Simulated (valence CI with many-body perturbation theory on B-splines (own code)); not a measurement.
**Mt⁹⁴⁺: electric-dipole lines**

Computed by valence CI with perturbative core correlation (CI+MBPT): five valence electrons over a frozen Dirac-Fock core [Ne], a basis of 9 s, 9 p, 8 d, 6 f, 3 g, 1 h functions for each j, with the one-electron correlation potential Σ1 (screened to all orders), the two-electron term Σ2, the three-electron term Σ3, Breit, model QED; selected single and double excitations, second order for the rest (own B-spline code, finite nucleus).

No measured spectrum was set against this ion. As an estimate, large intervals hold to a few tenths of a per cent, small ones and those within an open d or f shell to about a per cent. Among the levels kept, up to 620 cm⁻¹ of a level comes from second order outside the variational space, and about a tenth of that is noise between levels of different J, which matters for small intervals.

Lines 201 to 223 of 223 in falling wavelength, among levels below 3956.4 eV, chosen from the strongest by gf and those to the six lowest levels. Wavelengths and rates use the calculated energies. Electric multipoles are in the length gauge, E1 and E2 with the static RPA response of the core. Weak lines are less certain than strong ones. Lines between different terms over intervals too small for the method are left out, as are lines whose strength nearly cancels. The highest levels of a list are the least certain.

Levels are named by their leading jj configuration (3d3/2^4 stands for four electrons in 3d with j = 3/2), which in mixed levels can hold well under half, so a name can repeat and another be missing. Letters in brackets count levels of one name in rising energy.

```tsv
λ vac (Å)	Upper	Lower	A (s⁻¹)	log gf	Branch %
4.124	(3s^2 3p1/2 3p3/2 3d3/2) J=1/2 [c]	(3s^2 3p1/2^2 3p3/2) J=3/2	2.03e+14	0.01	100.0
4.117	(3s^2 3p1/2 3d3/2^2) J=1/2	(3s^2 3p1/2^2 3d3/2) J=3/2	1.95e+14	0.00	100.0
4.113	(3s^2 3p1/2 3p3/2 3d3/2) J=3/2 [c]	(3s^2 3p1/2^2 3p3/2) J=3/2	3.05e+14	0.49	100.0
4.111	(3s^2 3p1/2 3d3/2 3d5/2) J=3/2 [b]	(3s^2 3p1/2^2 3d5/2) J=5/2	2.37e+14	0.38	98.8
4.102	(3s^2 3p1/2 3d3/2^2) J=3/2	(3s^2 3p1/2^2 3d3/2) J=3/2	2.99e+14	0.48	100.0
3.684	(3s 3p1/2^2 3p3/2 3d5/2) J=5/2	(3s^2 3p1/2^2 3d3/2) J=3/2	7.91e+07	-6.01	0.0
3.663	(3s 3p1/2^2 3p3/2 3d5/2) J=3/2 [a]	(3s^2 3p1/2^2 3d3/2) J=3/2	4.89e+11	-2.40	5.5
3.637	(3s^2 3p1/2 3d3/2 3d5/2) J=5/2 [a]	(3s^2 3p1/2^2 3d3/2) J=3/2	8.31e+07	-6.01	0.0
3.636	(3s^2 3p1/2 3p3/2 3d5/2) J=3/2 [a]	(3s^2 3p1/2^2 3p3/2) J=3/2	2.80e+11	-2.65	12.5
3.630	(3s^2 3p1/2 3p3/2 3d5/2) J=5/2 [a]	(3s^2 3p1/2^2 3p3/2) J=3/2	5.39e+10	-3.19	2.8
3.625	(3s 3p1/2^2 3p3/2 3d5/2) J=1/2	(3s^2 3p1/2^2 3d3/2) J=3/2	7.70e+10	-3.52	2.3
3.623	(3s 3p1/2^2 3p3/2 3d5/2) J=3/2 [b]	(3s^2 3p1/2^2 3d3/2) J=3/2	4.78e+10	-3.42	0.2
3.620	(3s^2 3p1/2 3d3/2 3d5/2) J=5/2 [b]	(3s^2 3p1/2^2 3d3/2) J=3/2	3.27e+09	-4.41	0.0
3.618	(3s^2 3p1/2 3d3/2 3d5/2) J=3/2 [a]	(3s^2 3p1/2^2 3d3/2) J=3/2	1.46e+11	-2.94	2.3
3.610	(3s^2 3p1/2 3d3/2 3d5/2) J=1/2	(3s^2 3p1/2^2 3d3/2) J=3/2	1.61e+10	-4.20	0.5
3.605	(3s^2 3p1/2 3p3/2 3d5/2) J=5/2 [b]	(3s^2 3p1/2^2 3p3/2) J=3/2	2.14e+10	-3.60	0.4
3.582	(3s^2 3p1/2 3p3/2 3d5/2) J=3/2 [b]	(3s^2 3p1/2^2 3p3/2) J=3/2	1.93e+11	-2.83	6.0
3.579	(3s^2 3p1/2 3p3/2 3d5/2) J=1/2	(3s^2 3p1/2^2 3p3/2) J=3/2	4.85e+11	-2.73	12.2
3.537	(3s^2 3p1/2 3d3/2 3d5/2) J=5/2 [c]	(3s^2 3p1/2^2 3d3/2) J=3/2	1.22e+10	-3.86	0.0
3.522	(3s^2 3p1/2 3d3/2 3d5/2) J=3/2 [b]	(3s^2 3p1/2^2 3d3/2) J=3/2	6.32e+10	-3.33	0.0
3.413	(3s 3p1/2^2 3d3/2^2) J=3/2	(3s^2 3p1/2^2 3p3/2) J=3/2	5.90e+05	-8.38	0.0
3.397	(3s 3p1/2^2 3d3/2^2) J=5/2	(3s^2 3p1/2^2 3p3/2) J=3/2	1.05e+11	-2.96	29.8
3.363	(3s 3p1/2^2 3d3/2^2) J=1/2	(3s^2 3p1/2^2 3p3/2) J=3/2	4.40e+08	-5.83	0.2
```

Run time: the calculation behind this took 2.6 min of wall time on one thread of Arm Neoverse V2. The host was shared with other jobs, which can slow a run.
